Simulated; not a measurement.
CH6Si2, SMILES `[SiH2]C[SiH2]` (charge 0, multiplicity 3).

Cartesian coordinates (Å):
```xyz
9

Si    -1.4727     0.6342    -0.2114
C     -0.2977    -0.8272    -0.0129
Si     1.5362    -0.4555     0.2201
H     -1.1422     1.4175    -1.4302
H     -1.4338     1.5125     0.9867
H     -0.6339    -1.4168     0.8461
H     -0.4040    -1.4681    -0.8941
H      2.0856     0.2631    -0.9589
H      1.7624     0.3402     1.4546
```
Charge 0, spin multiplicity 3.

Frozen-core energies in 6-31g from the program at a geometry from B3LYP-D3(BJ)/def2-TZVP; the HF reference has <S^2> = 2.01 and the T1 diagnostic is 0.010.

```
level    energy (Ha)
-------  -----------
HF        -619.01949
MP2       -619.19902
CCSD      -619.23991
CCSD(T)   -619.24459
```

Q: Estimate the energies of CCSDT and CCSDT(Q), and give each level's difference from CCSDT(Q).

A: 
| level | energy (Ha) | difference from CCSDT(Q) (mHa) |
|---|---|---|
| MP2 | -619.19902 | 46.62 |
| CCSD | -619.23991 | 5.73 |
| CCSD(T) | -619.24459 | 1.05 |
| CCSDT | -619.24539 | 0.25 |
| CCSDT(Q) | -619.24564 | 0.00 |
